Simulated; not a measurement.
Polarisability of neutral berkelium, [Rn] 5f9 7s2, at imaginary frequency. Method: scalar-relativistic Kohn-Sham, LDA (Slater exchange, Perdew-Wang correlation), spin-polarised, spherical densities, finite nucleus; open shells are filled with parallel spins first (spin-orbit coupling, left out, can overturn this in heavy ions); Fermi nuclear charge, rms radius 5.82 fm (estimated from 0.836 A^(1/3) + 0.57 fm); computed with a radial shooting solver on a logarithmic mesh with Libxc functionals. Response by self-consistent Sternheimer equations with the Hartree and adiabatic LDA kernel, the relativistic mass of each level held fixed and spin-orbit coupling left out.

| w (hartree) | alpha1(iw) (bohr^3) |
|---|---|
| 0.00266 | 123.8 |
| 0.0143 | 122.5 |
| 0.0360 | 116.1 |
| 0.0697 | 99.74 |
| 0.118 | 74.73 |
| 0.186 | 49.76 |
| 0.280 | 31.29 |
| 0.413 | 19.67 |
| 0.605 | 12.68 |
| 0.892 | 8.259 |
| 1.35 | 5.205 |
| 2.12 | 2.997 |
| 3.59 | 1.476 |
| 6.94 | 0.5502 |
| 17.5 | 0.1210 |

Static values: alpha1 = 123.8 bohr^3 (18.35 angstrom^3; uncoupled 236.2). C6 = 1816, triple-dipole C9 = 157800 atomic units. One-pole (London) frequency 4 C6 / (3 alpha1^2) = 0.158 hartree, against 0.083 for minus the highest occupied eigenvalue. Recommended static value: 125 bohr^3 (Schwerdtfeger and Nagle, 2023 table).

The calculation behind this took 2.2 s of wall time on one thread (processor not recorded).
